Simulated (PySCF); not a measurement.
C4H5O2P.
Numbering: `[O:1]=[P@@H:2]1[CH:3]=[CH:4][CH:5]=[C:6]1[OH:7]` (hydrogens: H8 on P2; H9 on C3; H10 on C4; H11 on C5; H12 on O7)

A GFN2-xTB structure was refined with PySCF 2.14.0, PBE0/cc-pVDZ geometry optimisation, gas phase. Its GFN2-xTB values:

| coordinate | GFN2-xTB |
| --- | --- |
| O1=P2 | 1.465 Å |
| P2–C3 | 1.801 Å |
| P2–C6 | 1.832 Å |
| P2–H8 | 1.398 Å |
| C3=C4 | 1.343 Å |
| C3–H9 | 1.075 Å |
| C4–C5 | 1.449 Å |
| C4–H10 | 1.080 Å |
| C5=C6 | 1.345 Å |
| C5–H11 | 1.076 Å |
| C6–O7 | 1.342 Å |
| O7–H12 | 0.968 Å |
| O1–P2–C3 | 123.0° |
| O1–P2–C6 | 118.0° |
| P2–C3–C4 | 108.4° |
| P2–C6–O7 | 123.8° |
| C3–P2–C6 | 91.5° |
| C3–C4–C5 | 116.9° |
| C4–C5–C6 | 114.0° |
| C5–C6–O7 | 127.1° |
| O1–P2–C6–C5 | 134° |
| P2–C3–C4–C5 | 3° |
| C3–C4–C5–C6 | 0° |
| C4–C5–C6–O7 | 180° |

Task: How do these coordinates change at the PBE0/cc-pVDZ level?

Result: 
```
 coordinate  PBE0/cc-pVDZ (Å or °)  change
      O1=P2                  1.512  +0.047
      P2–H8                  1.437  +0.039
      C4–C5                  1.470  +0.021
     C4–H10                  1.094  +0.014
     C5–H11                  1.090  +0.014
      C3–H9                  1.088  +0.013
      C3=C4                  1.351  +0.008
      P2–C6                  1.840  +0.008
      C6–O7                  1.338  -0.004
      C5=C6                  1.348  +0.003
     O7–H12                  0.971  +0.003
      P2–C3                  1.802  +0.001
   O1–P2–C3                  126.8    +3.8
   O1–P2–C6                  115.8    -2.2
   P2–C6–O7                  122.4    -1.4
   C4–C5–C6                  112.5    -1.5
   C3–C4–C5                  118.1    +1.2
   P2–C3–C4                  107.3    -1.1
   C5–C6–O7                  128.2    +1.1
   C3–P2–C6                   92.2    +0.7
O1–P2–C6–C5                    139      +5
C4–C5–C6–O7                    177      -3
P2–C3–C4–C5                      6      +3
C3–C4–C5–C6                     -2      -2
```

The energy falls by 3.0 kcal/mol over 8 energy and gradient evaluations, the largest force component goes from 0.0516 to 3.6e-04 Eh/bohr, and the atoms move by 0.071 Å rms after alignment. The bond that changes most is O1=P2 (phosphoryl oxygen to phosphoryl phosphorus), which lengthens by 0.047 Å. Bonds longer at the end by more than 0.005 Å: 8 of 12; shorter: 0. Rotational constants go from 2953, 2763, 1509 to 2944, 2731, 1492 MHz.

The run used 127 basis functions and 55 SCF cycles in all. On one thread, Arm Neoverse V1 (aarch64) (shared host), this took 44 s and 0.59 GiB of memory at its peak.

Not checked by PBE0/cc-pVDZ frequencies. The numbers are those of one conformer.

The values belong to the conformer `[O:1]=[P@@H:2]1[CH:3]=[CH:4][CH:5]=[C:6]1[OH:7]`: H–O7–C6–C5 -165°.
